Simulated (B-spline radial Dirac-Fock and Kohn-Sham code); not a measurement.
Atomic SCF run for Lr⁶⁺

ΔSCF core binding energies without Breit or QED terms, calculated with a radial B-spline solver. Keys: rel is the Hamiltonian (dirac, or spin-free x2c and nr, where L3 and M5 stand for the whole 2p and 3d shells), method is hf or an exchange,correlation pair (spin-unpolarised, also for the hole states), nuc the nuclear model, radius_factor scales its radius, rmax is the box in bohr, h the logarithmic mesh step, order the B-spline order, points the quadrature points per cell, c_factor scales the speed of light, and damp, ndamp, maxit and tol steer the iteration. The run stops when the commutator error falls below 10·tol·max(1, Z/10), or the numerical noise floor, and the energy has settled to about 1e-8 Ha; the virial ratio is −V/T.

Input (task.json):

```json
{"items": [{"Z": 103, "q": 6, "cfg": [[1, 0, 2], [2, 0, 2], [2, 1, 6], [3, 0, 2], [3, 1, 6], [3, 2, 10], [4, 0, 2], [4, 1, 6], [4, 2, 10], [4, 3, 14], [5, 0, 2], [5, 1, 6], [5, 2, 10], [5, 3, 11], [6, 0, 2], [6, 1, 6]], "A": 266, "rrms": 5.9465, "do": "settings", "holes": ["K", "L3", "M5"],
  "settings": [{"rel": "dirac", "method": "hf", "nuc": "fermi", "radius_factor": 1.0, "rmax": 45.0, "h": 0.3, "order": 8, "points": 2, "c_factor": 1.0, "maxit": 94, "damp": 0.5, "ndamp": 3, "tol": 1e-08}]}]}
```

Command: `python xray2_run.py task.json out`

Ground-state iterations:

```
iter   energy (Ha)        error
   1   -37662.63495831  5.87e+00
   2   -37687.23484863  9.63e-01
   3   -37697.24880523  2.72e-01
   4   -37697.90868456  9.32e-02
   5   -37697.97539648  2.65e-02
   6   -37697.98264341  9.50e-03
   7   -37697.98366742  1.11e-03
   8   -37697.98368571  3.00e-04
   9   -37697.98368673  8.62e-06
  10   -37697.98368673  1.17e-06
  11   -37697.98368673  1.27e-07
```

The ground state converged in 11 iterations, with total energy -37697.98369 Ha, virial ratio 1.76053 and highest orbital energy -102.72 eV. ΔSCF binding energies: K (1s) 154156.4 eV, L3 (2p3/2) 22541.2 eV, M5 (3d5/2) 4987.0 eV.

Q: One setting is unsound. Which, and why?

A: points is too small to integrate the splines. With the default settings (Dirac Hartree-Fock): The ground state converged in 11 iterations, with total energy -37698.76373 Ha, virial ratio 1.76041 and highest orbital energy -102.82 eV. ΔSCF binding energies: K (1s) 154157.8 eV, L3 (2p3/2) 22541.1 eV, M5 (3d5/2) 4987.2 eV.
